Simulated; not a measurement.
A set of 12 reactions (ligand exchange), with CCSD(T)/CBS values in kJ/mol:

```tsv
reaction	ΔE
`C#C[BH][ZnH]` + NH₃ → `C#CBN` + `[ZnH2]`	-151.5
`BBC(F)C=C` + HBr → `BBBr` + `C=CCF`	-89.4
`OBB(O)F` + `C=CS` → `C=CSBO` + `OBF`	-99.4
`O[SiH2]B(F)F` + CH₃SH → `CSB(F)F` + `O[SiH3]`	-91.0
`[SiH3]B1C[SiH2]1` + HI → `IB1C[SiH2]1` + SiH₄	-71.1
`FBBF` + `O[SiH2]O` → `O[SiH2]OBF` + `BF`	-185.5
`ClBB[SeH]` + `OCO` → `OCOB[SeH]` + `BCl`	-116.5
`C[SiH](Cl)S[SiH2]Cl` + `C[SeH]` → `C[Se][SiH2]Cl` + `C[SiH](S)Cl`	1.2
`O[SiH2][SiH](Cl)Cl` + H–F → `F[SiH2][SiH](Cl)Cl` + H₂O	-36.9
`[OH][In]([OH])[Cl]` + HBr → `[OH][In]([Cl])[Br]` + H₂O	-107.7
`[OH][Al]([OH])[SiH3]` + `O[SiH3]` → `[OH][Al]([OH])[O][SiH3]` + SiH₄	-151.1
`[SiH3]B1C[SiH2]1` + `OC[SiH2]Cl` → `[SiH3]OC[SiH2]Cl` + `B1C[SiH2]1`	-83.4
```

Calculated with an electronic-structure code (gas phase, PBE0-D4/def2-TZVP geometries, no zero-point term in ΔE). CBS: MP2 limit from def2 TZ/QZ plus the TZ coupled-cluster correction, frozen cores. This one scheme is used for every species. DFT in def2-TZVPP. B3LYP here is the variant with VWN-RPA as its local correlation; programs differ in this. Elements past krypton have def2 core potentials. For Br, I, In, Se outer-core shells are correlated without core-valence functions, which leaves a few kJ/mol of doubt a bond. Scalar relativity is left out up to krypton. One conformer a species, not always the lowest.

**Question.** Give the mean, mean absolute and largest difference (level minus CCSD(T)/CBS, kJ/mol) for: r2SCAN-D4, B3LYP-D4, ωB97X-V, ωB97M-V, B2PLYP, r2SCAN, PBE0, MP2/def2-TZVPP, SCS-MP2/def2-TZVPP, HF/def2-QZVPP, MP2/def2-QZVPP, SCS-MP2/def2-QZVPP, HF/CBS(def2), MP2/CBS(def2). (Best estimate.)

**Answer.** The program gave:
```csv
level,mean,mean absolute,largest
r2SCAN-D4,0.7,3.0,6.8
B3LYP-D4,0.0,2.4,5.1
ωB97X-V,1.5,2.9,-5.2
ωB97M-V,-0.5,3.0,7.1
B2PLYP,-2.3,3.1,-5.7
r2SCAN,0.6,2.8,6.3
PBE0,4.6,5.6,18.5
MP2/def2-TZVPP,-4.6,5.9,-9.9
SCS-MP2/def2-TZVPP,-4.6,5.7,-13.2
HF/def2-QZVPP,-12.1,12.5,-30.0
MP2/def2-QZVPP,-4.8,5.4,-10.6
SCS-MP2/def2-QZVPP,-4.8,5.5,-12.6
HF/CBS(def2),-12.1,12.6,-30.3
MP2/CBS(def2),-4.7,5.2,-11.4
```

The largest T1 diagnostic in the set is 0.016, for `[ZnH2]` (customary mark 0.02).

CCSD(T)/CBS is a level of theory with its own doubt, and the functionals carry their triple-zeta basis error, so these figures describe this set and don't rank the functionals.

Wall times of runs on species here (2 to 13 atoms): PBE0-D4/def2-TZVPP single point (43 runs), 0.15 to 6 s each on 2 to 4 threads, plus one NVIDIA H100 GPU for one of the runs; wB97X-V/def2-TZVPP single point (43 runs), 0.4 to 14 s each on 2 to 4 threads, plus one NVIDIA H100 GPU for one of the runs; MP2/def2-QZVPP single point (26 runs), 4.3 to 33 s each on 2 to 4 threads, plus one NVIDIA H100 GPU for one of the runs; PBE0-D4/def2-TZVP vibrational analysis (35 runs), 0.8 s to 2.9 min each on 2 to 4 threads, plus one NVIDIA H100 GPU for one of the runs. They ran on various AMD EPYC, Arm Neoverse and Intel Xeon processors (where recorded). Some hosts and some GPUs were shared, and the program was a development build.
